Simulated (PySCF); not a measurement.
**Finite-field polarisability of Ti⁺ (titanium, charge +1)**

[Ar] 3d2 4s1, high-spin 4F determinant. Calculation: PySCF 2.14, in x2c-TZVPPall with one added diffuse shell each of s, p, d, f type (7s6p5d3f1g, 80 functions); scalar relativity by spin-free X2C-1e. Frozen: [Ar]. Energy changes in a uniform field (μhartree):

| axis | F (au) | HF | MP2 | CCSD | CCSD(T) |
| --- | --- | --- | --- | --- | --- |
| x | 0.0018 | -101.577 | -96.957 | -96.906 | -96.889 |
| x | 0.0036 | -406.319 | -387.927 | -387.844 | -387.789 |
| y | 0.0018 | -101.577 | -96.957 | -96.906 | -96.889 |
| y | 0.0036 | -406.319 | -387.927 | -387.844 | -387.789 |
| z | 0.0018 | -101.556 | -96.932 | -96.870 | -96.852 |
| z | 0.0036 | -405.978 | -387.538 | -387.275 | -387.204 |

Question: Derive α along x at CCSD(T) from the two fields.

Answer: With ΔE = −αF²/2 − γF⁴/24, α = −(16 ΔE(F) − ΔE(2F))/(6F²) = 59.80 bohr³.

Question: And the mean polarisability at each level?

Answer: HF 62.70, MP2 59.84, CCSD 59.81, CCSD(T) 59.80 bohr³.
